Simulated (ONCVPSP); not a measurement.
**Which change was made? (Po, ONCV)**

- Element: Po
- Generator: ONCVPSP 4.0.1
- Type: optimised norm-conserving Vanderbilt (ONCV)
- Functional: PBE
- Relativity: scalar-relativistic
- Frozen core: [Xe] 4f14
- Valence charge: 16
- Reference configuration: 5d10 6s2 6p4
- Partial waves: 6s: rc 1.95 bohr, ncon 4, nbas 8, qcut 3.4 1/bohr, 2 projectors, debl 2 Ha; 6p: rc 2.00 bohr, ncon 4, nbas 7, qcut 4.7 1/bohr, 2 projectors, debl 0.5 Ha; 5d: rc 1.50 bohr, ncon 5, nbas 9, qcut 11.9 1/bohr, 2 projectors, debl 3.3 Ha; f scattering state at 0.42 Ha: rc 1.85 bohr, ncon 4, nbas 8, qcut 6 1/bohr, 2 projectors, debl 0.4 Ha
- Local potential: polynomial inside 1.15 bohr (lpopt 1, dvloc0 3 Ha)
- Core correction: none

Cutoffs, loose and tight: the cutoffs (Ha) at which the residual kinetic energy of the hardest occupied pseudo-wave falls to 1 and 0.1 mHa per electron. They do not see the model core or the augmentation charge, which bear on the density cutoff. Test errors are all-electron minus pseudo excitation energies from the reference, over the configurations 5d10 6s2 6p3; 5d10 6s2 6p2; 5d10 6s2 6p1; 5d10 6s2 6p0; variants that change the core or the reference have their own tests.

The base gives: outcome: generated; cutoff, loose: 31 Ha; cutoff, tight: 51 Ha; bound ghosts: s, p; GHOST(+) flags above zero: f; largest test error (meV): -23.

Q: After one change the result is: outcome: generated; cutoff, loose: 38 Ha; cutoff, tight: 55 Ha; bound ghosts: s, p; GHOST(+) flags above zero: f; largest test error (meV): -24. Which change was it?
A. core [Kr] 4d10 4f14, valence charge 24; reference 5s2 5p6 5d10 6s1.75 6p4.25; waves now 5s+6s: rc 1.20 bohr, ncon 5, nbas 8, qcut 12.5 1/bohr, 2 projectors; 5p+6p: rc 1.50 bohr, ncon 4, nbas 9, qcut 9.8 1/bohr, 2 projectors; 5d: rc 1.10 bohr, ncon 3, nbas 8, qcut 9.2 1/bohr, 2 projectors, debl 1.9 Ha; f scattering state at 0.09 Ha: rc 1.10 bohr, ncon 5, nbas 8, qcut 9.7 1/bohr, local; local potential the f channel
B. local potential polynomial inside 1.50 bohr (lpopt 5, dvloc0 2 Ha)
C. all radii scaled by about 1.08 (s 2.12, p 2.16, d 1.62, f 2.00 bohr); local potential polynomial inside 1.24 bohr (lpopt 1, dvloc0 3 Ha)
D. d: rc 1.04; local potential polynomial inside 1.04 bohr (lpopt 1, dvloc0 3 Ha)

A: D. The others give: all radii scaled by about 1.08 (s 2.12, p 2.16, d 1.62, f 2.00 bohr); local potential polynomial inside 1.24 bohr (lpopt 1, dvloc0 3 Ha) → outcome: generated; cutoff, loose: 27 Ha; cutoff, tight: 47 Ha; bound ghosts: s; GHOST(+) flags above zero: p; largest test error (meV): -25 | local potential polynomial inside 1.50 bohr (lpopt 5, dvloc0 2 Ha) → outcome: generated; cutoff, loose: 31 Ha; cutoff, tight: 51 Ha; bound ghosts: p, s; GHOST(+) flags above zero: none; largest test error (meV): -23 | core [Kr] 4d10 4f14, valence charge 24; reference 5s2 5p6 5d10 6s1.75 6p4.25; waves now 5s+6s: rc 1.20 bohr, ncon 5, nbas 8, qcut 12.5 1/bohr, 2 projectors; 5p+6p: rc 1.50 bohr, ncon 4, nbas 9, qcut 9.8 1/bohr, 2 projectors; 5d: rc 1.10 bohr, ncon 3, nbas 8, qcut 9.2 1/bohr, 2 projectors, debl 1.9 Ha; f scattering state at 0.09 Ha: rc 1.10 bohr, ncon 5, nbas 8, qcut 9.7 1/bohr, local; local potential the f channel → outcome: failed: ERROR pspot: first pseudo wave function has node, program will stop.

Timing: 5 timed runs behind this (1 unconverged or failed) lasted 0.24 to 8.2 s of wall time each (median 6.2 s), on one thread (processor not recorded).
